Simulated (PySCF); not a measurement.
Cl₂GaH₄N, neutral, multiplicity 1. Atoms are numbered in the order given.

```xyz
8

Ga     0.5368    -0.1034     0.0000
H      2.0554    -0.4467     0.0000
Cl    -0.3731     0.6923     1.8226
Cl    -0.3731     0.6923    -1.8226
N     -0.5369    -1.9043     0.0000
H     -1.1348    -1.8969     0.8288
H      0.0150    -2.7622     0.0000
H     -1.1348    -1.8969    -0.8288
```
Charge 0, spin multiplicity 1.

Geometry optimised at PBE0-D3(BJ)/def2-SVP. The structure was generated by enumeration; whether it is a known compound was not checked.

Level of theory: PBE/def2-TZVP run with PySCF.

ESP charges are fitted to the potential on shells at 1.4 to 2.0 van der Waals radii. Atomic charges (e):

```
atom    IAO  ESP fit
----  -----  -------
Ga1    0.57        …
H2    -0.14    -0.13
Cl3   -0.36    -0.31
Cl4   -0.36    -0.31
N5    -0.60        …
H6     0.30        …
H7     0.30        …
H8     0.30        …
```

Task: Fill in the missing entries. (An estimate is asked for; the answer gives what the named calculation found.)

Result: 
- Ga1, ESP fit: 0.46
- N5, ESP fit: -0.73
- H6, ESP fit: 0.33
- H7, ESP fit: 0.35
- H8, ESP fit: 0.33
